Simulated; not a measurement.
Species: Db1.25+. Configuration: [Rn] 5f14 7s2 6d(up 1, down 0.75) (fractional occupations, a model configuration). All-electron calculation, scalar-relativistic Kohn-Sham, PBE, spin-polarised, spherical densities, finite nucleus; Fermi nuclear charge, rms radius 5.96 fm (estimated from 0.836 A^(1/3) + 0.57 fm). Program: a radial shooting solver on a logarithmic mesh with Libxc functionals.

Normalised radial functions P(r) = r R(r), r in bohr:

r          6d down
0.0005589   0.0000
0.0007636   0.0000
0.001043    0.0000
0.001425    0.0000
0.001947    0.0001
0.00266     0.0002
0.003634    0.0004
0.004964    0.0010
0.006782    0.0021
0.00934     0.0048
0.01276     0.0101
0.01743     0.0207
0.02381     0.0400
0.03253     0.0715
0.04445     0.1139
0.06072     0.1521
0.08296     0.1498
0.1133      0.0637
0.1561     -0.1025
0.2132     -0.2158
0.2913     -0.1164
0.3979      0.1662
0.5436      0.3287
0.7427      0.1245
1.015      -0.3095
1.386      -0.6512
1.894      -0.7287
2.608      -0.5783
3.563      -0.3400
4.867      -0.1393
6.65       -0.0355
9.084      -0.0047

6d down: eigenvalue -12.746 eV, 3 radial nodes at r = 0.129, 0.335, 0.818 bohr, <r> = 2.24 bohr, 90 % of the charge inside 3.44 bohr.

The calculation behind this took 0.34 s (wall time) on one thread (processor not recorded).
